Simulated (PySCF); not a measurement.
# What binds AtC: the parts of the energy along the bond

State: ²Π, doublet, unpaired electrons π ↑. ROHF-based CCSD(T) in PySCF 2.14 with At cc-pVTZ-PP with ECP60, C cc-pVTZ and At cc-pVQZ-PP with ECP60, C cc-pVQZ (frozen core orbitals: 10; scalar-relativistic core potentials). Correlation energies are extrapolated as n⁻³ (n = 3, 4), Hartree–Fock as (n+1)·exp(−9√n). CV is the change on freezing 4 orbitals instead, in At cc-pwCVTZ-PP with ECP60, C cc-pwCVTZ. All energies in eV from At + C.

```json
{"R (Å)": "1.8835", "HF/CBS": "0.036", "CCSD corr.": "-1.662", "(T)": "-0.2717", "CV": "-0.1322", "total": "-2.030"}
{"R (Å)": "1.9691", "HF/CBS": "-0.436", "CCSD corr.": "-1.624", "(T)": "-0.2767", "CV": "-0.0995", "total": "-2.436"}
{"R (Å)": "2.0548", "HF/CBS": "-0.683", "CCSD corr.": "-1.587", "(T)": "-0.2809", "CV": "-0.0750", "total": "-2.626"}
{"R (Å)": "2.1404", "HF/CBS": "-0.772", "CCSD corr.": "-1.552", "(T)": "-0.2845", "CV": "-0.0566", "total": "-2.666"}
{"R (Å)": "2.2260", "HF/CBS": "-0.749", "CCSD corr.": "-1.522", "(T)": "-0.2879", "CV": "-0.0427", "total": "-2.602"}
{"R (Å)": "2.3330", "HF/CBS": "-0.615", "CCSD corr.": "-1.492", "(T)": "-0.2919", "CV": "-0.0299", "total": "-2.429"}
{"R (Å)": "2.4400", "HF/CBS": "-0.404", "CCSD corr.": "-1.472", "(T)": "-0.2965", "CV": "-0.0208", "total": "-2.193"}
```

A fit to the total gives Re = 2.1254 Å, De = 2.667 eV, ωe = 597.0 cm⁻¹, Be = 0.3287 cm⁻¹ (masses 209.9871 and 12.0000 u).

Problem. At R = 2.1404 Å the CCSD correlation energy is -0.261991 hartree in the smaller basis and -0.285027 in the larger. Extrapolate it.

Solution. (4³·E4 − 3³·E3)/(4³ − 3³) = -0.30184 hartree; the larger basis holds 94.4 % of it.

The T1 diagnostic is 0.044, large enough to doubt a single reference. The state was picked by a PBE0 search and need not be the measured ground state. Spin–orbit coupling, excitations beyond (T) and corrections to the Born–Oppenheimer picture are left out, and spin–orbit coupling matters for open p, d or f shells this heavy.
